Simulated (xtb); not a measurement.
Intended: C2H5O, charge +1, singlet, at a GFN2-xTB geometry, atoms displaced at random by about 0.06 Å a coordinate, GFN2-xTB (xtb).

The xtb input:
```
$ xtb mol.xyz --gfn 2 --chrg 1 --uhf 0 --ohess --iterations 3 --json

# file mol.xyz
8

C     -0.14843948     0.73014379    -0.55991250
O      0.17341612     0.02462265     0.74525328
C      0.02494918    -0.73896700    -0.45054667
H      0.78446312     1.24364915    -0.64087988
H     -0.94354229     1.31300463    -0.57183045
H     -0.99385633    -1.43666943    -0.44881793
H      0.87467515    -1.20656183    -0.72907621
H     -0.69167004    -0.03654759     1.43038038
```

The log (banner, timings and long lists left out):

```
          :  Broyden damping             0.4000000          :
          :  net charge                          1          :
          :  unpaired electrons                  0          :
          ...................................................

 iter      E             dE          RMSdq      gap      omega  full diag
   1    -10.4562294 -0.104562E+02  0.496E+00    8.36       0.0  T
   2    -10.4602276 -0.399820E-02  0.320E+00    8.09       1.0  T
   3    -10.4608190 -0.591464E-03  0.422E-01    7.66       1.0  T

   *** convergence criteria cannot be satisfied within 3 iterations ***

         #    Occupation            Energy/Eh            Energy/eV
      -------------------------------------------------------------
         1        2.0000           -1.0142082             -27.5980
       ...           ...                  ...                  ...
         3        2.0000           -0.8841644             -24.0593
         4        2.0000           -0.8711281             -23.7046
         5        2.0000           -0.8018596             -21.8197
         6        2.0000           -0.7829139             -21.3042
         7        2.0000           -0.7372732             -20.0622
ERROR STOP

Error termination. Backtrace:
         8        2.0000           -0.7294598             -19.8496
         9        2.0000           -0.7022148             -19.1082 (HOMO)
        10                         -0.4207811             -11.4500 (LUMO)
        11                         -0.3672332              -9.9929
        12                         -0.2612921              -7.1101
        13                         -0.2166316              -5.8948
        14                         -0.0825820              -2.2472
       ...                                ...                  ...
        17                          0.2432240               6.6185
      -------------------------------------------------------------
                  HL-Gap            0.2814337 Eh            7.6582 eV
             Fermi-level           -0.5614979 Eh          -15.2791 eV

########################################################################
[ERROR] Program stopped due to fatal error
-3- Single point calculation terminated
-2- xtb_calculator_singlepoint: Electronic structure method terminated
-1- scf: Self consistent charge iterator did not converge
########################################################################

abnormal termination of xtb
```

**Question.** Why isn't this the intended calculation, and what should change?

**Answer.** --iterations 3 is too few SCF cycles. The run doesn't converge: `-1- scf: Self consistent charge iterator did not converge`. Mend: leave the default.
```diff
-$ xtb mol.xyz --gfn 2 --chrg 1 --uhf 0 --ohess --iterations 3 --json
+$ xtb mol.xyz --gfn 2 --chrg 1 --uhf 0 --ohess --json
```
The mended run converges, and --ohess relaxes the displaced structure to the minimum of protonated oxirane, with a total energy of -10.37596 Eh. Its electronic part, the quantity in the log's E column, is -10.46131 Eh there.
